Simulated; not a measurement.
Reactions of C2H8BFSi, SMILES `CC([SiH3])BF`.

Gas-phase electronic energies from the program, PBE0-D4/def2-TZVP geometries. CCSD(T)/CBS adds triple-zeta CCSD(T) − MP2 to the extrapolated MP2 energy (def2 sets, frozen cores). This one scheme is used for every species. For Ga, Se outer-core shells are correlated without core-valence functions, which leaves a few kJ/mol of doubt a bond. Scalar relativity is left out up to krypton. Each species was taken in one conformer, which may not be the lowest.

**Question.** Order these by ΔE at CCSD(T)/CBS, lowest first. (An estimate is asked.)
A. `CC([SiH3])BF` + `C[CH2][AlH2]` → `C[CH]([AlH2])BF` + `CC[SiH3]`
B. `CC([SiH3])BF` + `C#C[SeH]` → `C#C[Se]BF` + `CC[SiH3]`
C. `CC([SiH3])BF` + `O[SiH]([SiH3])[GaH2]` → `C[C@@H]([SiH3])B[Si@@H](O)[GaH2]` + `F[SiH3]`
D. `CC([SiH3])BF` + `BCl` → `CC([SiH3])BCl` + `BF`

**Answer.** B (-53.4 kJ/mol), A (-19.4 kJ/mol), D (-3.2 kJ/mol), C (+12.1 kJ/mol).

Largest T1 diagnostic: 0.014, for `C[C@@H]([SiH3])B[Si@@H](O)[GaH2]`.

Wall times of runs on species here: PBE0-D4/def2-TZVP vibrational analysis (9 runs), 2.1 s to 2.8 min each. They ran on 2 to 4 threads of various AMD EPYC, Arm Neoverse and Intel Xeon processors (where recorded). Some shared hosts; development build.
